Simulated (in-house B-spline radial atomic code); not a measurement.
## Two electrons outside the [Rn] 5f14 core: Rf²⁺

Computed with an all-electron radial atomic-structure program (B-spline basis): configuration interaction (CI) of the two valence electrons in the field of the frozen Dirac-Fock core, alone and with many-body perturbation theory for the core (screened one- and two-electron correlation potentials), Breit and QED terms; no-pair Dirac Hamiltonian, finite nucleus. Labels give the configuration (outer n counted up each series) and the leading LS term, or the jj pair where no LS term holds 70 %.

The lowest nd levels tend to come out too strongly bound in this method, by some 0.05 to 0.2 eV for each d electron where measurements exist, which shifts their lines and rates.

Command:
```bash
python run_mb.py task.json out
```
Settings (nuclear radius in fm, box in bohr, cutoff in hartree):
```
basis_form          3
Z                   104
core_configuration  [Rn] 5f14
rms_radius          5.95324
mass_number         267
speed_of_light      137.036
box_radius          22.5
lmax                6
intervals           64
virtual_cutoff      21632.0
```

Run time, properties included: 120 s on 1 thread of Intel(R) Xeon(R) 6975P-C (Granite Rapids), on a shared host.

Excitation energies (cm⁻¹):

```csv
level,purity of the LS term,CI alone,CI + MBPT + Breit + QED,Landé g of the LS mixture
7s2 1S0,0.998,0,0,-
6d7s 3D1,1.0,10762,6776,0.50
6d7s 3D2,0.801,11762,7976,1.13
6d7s 3D3,1.0,16537,14702,1.33
"6d7s (5/2,1/2)2",0.584 (1D),19579,15945,0.95
"6d2 (3/2,3/2)2",0.686 (3F),27563,20780,0.78
6d2 3F3,0.997,31439,25014,1.08
6d2 3P0,0.901,35138,28332,-
6d2 3F4,0.81,35047,29769,1.20
6d2 3P1,0.997,38446,32441,1.50
"6d2 (3/2,5/2)2",0.65 (3P),38151,32980,1.32
6d2 1G4,0.809,?,?,?
7s7p 3P°0,1.0,33893,38867,-
"6d2 (5/2,5/2)2",0.633 (1D),44227,41259,1.16
7s7p 3P°1,0.754,?,?,?
6d7p 3F°2,0.724,48702,49208,0.77
6d2 1S0,0.89,53977,53284,-
"6d7p (3/2,1/2)°1",0.522 (3D),54556,54653,0.86
"6d7p (5/2,1/2)°2",0.688 (3P),53649,59781,1.37
"6d7p (5/2,1/2)°3",0.662 (3F),59062,61140,1.12
"7s7p (1/2,3/2)°2",0.68 (3P),60534,61980,1.37
"7s7p (1/2,3/2)°1",0.604 (1P),64474,67225,0.91
"6d7p (3/2,3/2)°2",0.485 (3D),67983,69416,1.03
"6d7p (3/2,3/2)°3",0.34 (1F),70464,71985,1.14
6d7p 3P°0,1.0,72244,73630,-
6d7p 3P°1,0.76,72191,73734,1.32
6d7p 3F°4,1.0,73804,78181,1.25
"6d7p (5/2,3/2)°2",0.59 (3P),76109,79517,1.31
"6d7p (5/2,3/2)°3",0.52 (1F),77586,80692,1.16
6d7p 1P°1,0.816,85335,88329,1.04
```

(1) Where does 7s7p 3P°1 lie?

(2) Where does 6d2 1G4 lie?

(3) What is the first ionisation energy?

Some electric-dipole lines (reduced elements in atomic units, length form; vacuum wavelengths from the computed energies):

```
           upper     lower  D bare (size)  D with core polarisation (size)  λ (nm)  A (s⁻¹)
       7s7p 3P°0  6d7s 3D1           1.56                             1.31  311.61  1.2e+08
       6d7p 3F°2  6d7s 3D1           2.63                             2.26  235.67  1.6e+08
       6d7p 3F°2  6d7s 3D2           2.92                              2.5  242.53  1.8e+08
6d7p (3/2,1/2)°1   7s2 1S0           0.96                            0.833  182.97  7.7e+07
6d7p (3/2,1/2)°1  6d7s 3D1          0.921                            0.785  208.87  4.6e+07
6d7p (3/2,1/2)°1  6d7s 3D2            2.6                             2.24  214.24  3.4e+08
6d7p (5/2,1/2)°2  6d7s 3D1          0.146                             0.13  188.66    1e+06
6d7p (5/2,1/2)°2  6d7s 3D2           1.06                            0.929  193.03  4.9e+07
6d7p (5/2,1/2)°3  6d7s 3D2           1.85                             1.61  188.09  1.1e+08
7s7p (1/2,3/2)°2  6d7s 3D1          0.187                            0.169  181.15    2e+06
```

Weak lines are less accurate than strong ones.

Results:

(1) 36834 cm⁻¹ in CI alone and 41278 cm⁻¹ with all corrections; g = 1.36.

(2) 42066 cm⁻¹ in CI alone and 37610 cm⁻¹ with all corrections; g = 1.05.

(3) 23.778 eV to the 7s1/2 state of the next ion (22.801 eV from CI alone). NIST lists 23.84 ± 0.04 eV (tabulated theory).
